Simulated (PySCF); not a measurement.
## Ionisation energy of Lr⁷⁶⁺ by level of theory

Lr⁷⁶⁺ [Ar] 3d9 (2D) → Lr⁷⁷⁺ [Ar] 3d8 (3F), as a difference of total energies. Computed with PySCF 2.14 in an even-tempered Gaussian basis (16 s from 26 bohr⁻², ratio 2.5; 13 p from 34 bohr⁻², ratio 2.5; 7 d from 34 bohr⁻², ratio 2.5; 4 f from 130 bohr⁻², ratio 2.7; 3 g from 200 bohr⁻², ratio 2.7), with scalar relativity by spin-free X2C-1e. Correlated levels: outer shells: [Ne] frozen; virtual orbitals above 40 to 60 times the deepest correlated orbital energy dropped. The calculations carry no spin-orbit coupling.

| method | ionisation energy (eV) |
| --- | --- |
| UHF | 10246.2 |
| LDA | 10244.1 |
| PBE | 10242.7 |
| PBE0 | 10244.2 |
| r2SCAN | 10242.6 |
| M06-2X | 10248.7 |
| TPSS | 10240.5 |
| MP2 (outer shells) | 10248.1 |
| SCS-MP2 (outer shells) | 10247.8 |

Spin-orbit coupling is strong in these open shells (close to jj coupling). The scalar numbers leave it out and a first-order estimate fails, so it can dominate the gap to the real levels.

Breit and QED terms and the two-electron picture change are absent.

For comparison: 10110 ± 110 eV (theoretical estimate listed by NIST; NIST Atomic Spectra Database, ionization energies).
